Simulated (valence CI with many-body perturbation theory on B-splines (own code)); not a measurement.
# Ra LVIII: calculated level list

Computed by relativistic CI+MBPT: three valence electrons over a frozen Dirac-Fock core [Ar] 3d10, a basis of 9 s, 9 p, 8 d, 6 f, 3 g, 1 h functions for each j, with the one-electron correlation potential Σ1, the two-electron term Σ2, the three-electron term Σ3, Breit, model QED; selected CI, second order for the rest, scaled by the run's own slope (own B-spline code, finite nucleus).

The last digits are not significant, and no measured levels were compared; by estimate large intervals hold to a few tenths of a per cent, small ones and those within an open d or f shell to about a per cent.

Levels 1 to 37 of 37, with energies above the lowest level, (4s^2 4p1/2) J=1/2. "Leading %" is the weight of the configuration and term that name the level; weights of strongly mixed levels are sums over their largest components and can fall short, so below about 35 % the name and the second component can differ from the true leading terms, or belong to a minority configuration. In the jj column 3d3/2^4 stands for four electrons in 3d with j = 3/2.

```
No.  Configuration  Term    J  E (eV)  Leading %              Leading jj  Second component
  1          4s²4p   ²P°  1/2    0.00        100      4s^2 4p1/2 (100 %)                  
  2          4s4p²    ⁴P  1/2  135.33         51       4s 4p1/2^2 (99 %)     31 % 4s4p² ²S
  3          4s²4p   ²P°  3/2  248.37         99       4s^2 4p3/2 (99 %)                  
  4          4s4p²    ⁴P  3/2  365.62         89  4s 4p1/2 4p3/2 (100 %)      8 % 4s4p² ²D
  5          4s4p²    ²D  5/2  376.81         62   4s 4p1/2 4p3/2 (99 %)     37 % 4s4p² ⁴P
  6          4s4p²    ²D  3/2  391.88         59   4s 4p1/2 4p3/2 (95 %)     35 % 4s4p² ²P
  7          4s4p²    ²P  1/2  394.28         69   4s 4p1/2 4p3/2 (99 %)     30 % 4s4p² ⁴P
  8          4s²4d    ²D  3/2  461.30         95       4s^2 4d3/2 (95 %)                  
  9          4s²4d    ²D  5/2  510.68         98       4s^2 4d5/2 (98 %)                  
 10            4p³   ²P°  3/2  526.46         46    4p1/2^2 4p3/2 (94 %)      27 % 4p³ ²D°
 11         4s4p4d   ⁴F°  3/2  568.07         77   4s 4p1/2 4d3/2 (99 %)   17 % 4s4p4d ²D°
 12         4s4p4d   ⁴F°  5/2  578.43         43   4s 4p1/2 4d3/2 (98 %)   31 % 4s4p4d ²F°
 13         4s4p4d   ⁴D°  1/2  595.06         56   4s 4p1/2 4d3/2 (99 %)   37 % 4s4p4d ²P°
 14         4s4p4d   ⁴D°  3/2  597.74         32   4s 4p1/2 4d3/2 (94 %)   24 % 4s4p4d ²P°
 15          4s4p²    ⁴P  5/2  620.96         61       4s 4p3/2^2 (99 %)     38 % 4s4p² ²D
 16         4s4p4d   ⁴P°  5/2  630.04         39   4s 4p1/2 4d5/2 (99 %)   31 % 4s4p4d ⁴D°
 17         4s4p4d   ⁴F°  7/2  638.11         41   4s 4p1/2 4d5/2 (98 %)   35 % 4s4p4d ²F°
 18          4s4p²    ²S  1/2  642.27         68       4s 4p3/2^2 (99 %)     18 % 4s4p² ⁴P
 19         4s4p4d   ²F°  5/2  645.78         52   4s 4p1/2 4d5/2 (98 %)   21 % 4s4p4d ²D°
 20          4s4p²    ²P  3/2  646.42         60       4s 4p3/2^2 (99 %)     31 % 4s4p² ²D
 21         4s4p4d   ²P°  3/2  647.95         38   4s 4p1/2 4d5/2 (94 %)   38 % 4s4p4d ²D°
 22          4p²4d    ²D  3/2  724.52         41    4p1/2^2 4d3/2 (99 %)     34 % 4p²4d ⁴F
 23          4s²4f   ²F°  5/2  729.16         98       4s^2 4f5/2 (98 %)                  
 24          4s²4f   ²F°  7/2  745.36         97       4s^2 4f7/2 (97 %)                  
 25            4p³   ⁴S°  3/2  770.21         52    4p1/2 4p3/2^2 (97 %)      45 % 4p³ ²D°
 26            4p³   ²D°  5/2  771.77         91    4p1/2 4p3/2^2 (91 %)                  
 27            4p³   ²P°  1/2  781.66         94    4p1/2 4p3/2^2 (94 %)    5 % 4s4p4d ²P°
 28          4p²4d    ²D  5/2  784.26         33    4p1/2^2 4d5/2 (97 %)     20 % 4p²4d ⁴D
 29         4s4p4d   ⁴D°  3/2  827.28         44   4s 4p3/2 4d3/2 (99 %)   36 % 4s4p4d ⁴P°
 30         4s4p4d   ⁴P°  1/2  827.44         84   4s 4p3/2 4d3/2 (99 %)   14 % 4s4p4d ⁴D°
 31         4s4p4d   ⁴D°  5/2  827.67         47   4s 4p3/2 4d3/2 (95 %)   22 % 4s4p4d ⁴F°
 32         4s4p4d   ⁴F°  7/2  832.77         42   4s 4p3/2 4d3/2 (93 %)   36 % 4s4p4d ²F°
 33         4s4p4d   ²D°  3/2  847.58         62   4s 4p3/2 4d3/2 (91 %)   20 % 4s4p4d ⁴P°
 34         4s4p4f    ⁴G  5/2  848.00         65   4s 4p1/2 4f5/2 (99 %)    13 % 4s4p4f ⁴F
 35         4s4p4d   ²F°  5/2  856.08         65   4s 4p3/2 4d3/2 (95 %)   17 % 4s4p4d ²D°
 36         4s4p4d   ²P°  1/2  856.12         70   4s 4p3/2 4d3/2 (95 %)   22 % 4s4p4d ⁴D°
 37         4s4p4f    ⁴G  7/2  856.13         42   4s 4p1/2 4f5/2 (95 %)    25 % 4s4p4f ²G
```

The ionisation energy to 4s² ¹S0 of the next ion comes out as 3763.7 eV (NIST: 3762 ± 6 eV (theoretical)). All 37 levels together are meant to be complete up to 860.78 eV.

Run time: the run behind this took 35 s of wall time on one thread of Arm Neoverse V1. The host was shared with other jobs.
